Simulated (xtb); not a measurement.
octasulfur (S$_{8}$) in a ring conformer other than the usual crown, singlet, geometry from GFN2-xTB; xtb with GFN2-xTB.

This input is right and runs as meant.

Here is a job for xtb.
```
$ xtb mol.xyz --gfn 2 --chrg 0 --uhf 0 --json

# file mol.xyz
8

S      1.75411790    -1.78962887     0.07332880
S      1.52958456    -0.06385551     1.13564303
S      1.91565693     1.61650911     0.04727578
S      0.12771566     2.07563782    -0.95606029
S     -1.36295301     1.78306853     0.41879447
S     -2.36887737     0.11051203    -0.23977795
S     -1.52527058    -1.63948521     0.44497305
S     -0.06997411    -2.09275791    -0.92417688
```

It converges to -26.10937 Eh.

Edit:
```diff
 # file mol.xyz
-8
+7
```

Predict the outcome of the edited job.

The first line of the XYZ file counts one atom too few, so xtb drops the last atom and computes an S$_{7}$ fragment. The run ends without an error, but with the wrong result: -22.78143 Eh against -26.10937 Eh for the correct input (3.33 Eh). Signs: gap 0.20 eV in place of 2.37 eV; gradient norm 0.068 Eh/bohr in place of 0.000 Eh/bohr.

Edit:
```diff
 # file mol.xyz
-8
+9
```

What does the program do after this edit?

The first line of the XYZ file counts one atom too many. The program stops before any SCF cycle: `-1- Error: Atom number missmatch in xyz file`.

Edit:
```diff
-S      1.91565693     1.61650911     0.04727578
+S     1,91565693    1.61650911    0.04727578
```

What happens when this is run?

A coordinate of atom 3 has a decimal comma. The run ends without an error, but with the wrong result: -25.56159 Eh against -26.10937 Eh for the correct input (343.7 kcal/mol). Signs: gap 1.63 eV in place of 2.37 eV; gradient norm 2.210 Eh/bohr in place of 0.000 Eh/bohr.

Edit:
```diff
-$ xtb mol.xyz --gfn 2 --chrg 0 --uhf 0 --json
+$ xtb mol.xyz --gfn 2 --chrg 0 --uhf 0 --iterations 3 --json
```

What does the program do after this edit?

--iterations 3 is too few SCF cycles. The run doesn't converge: `-1- scf: Self consistent charge iterator did not converge`.
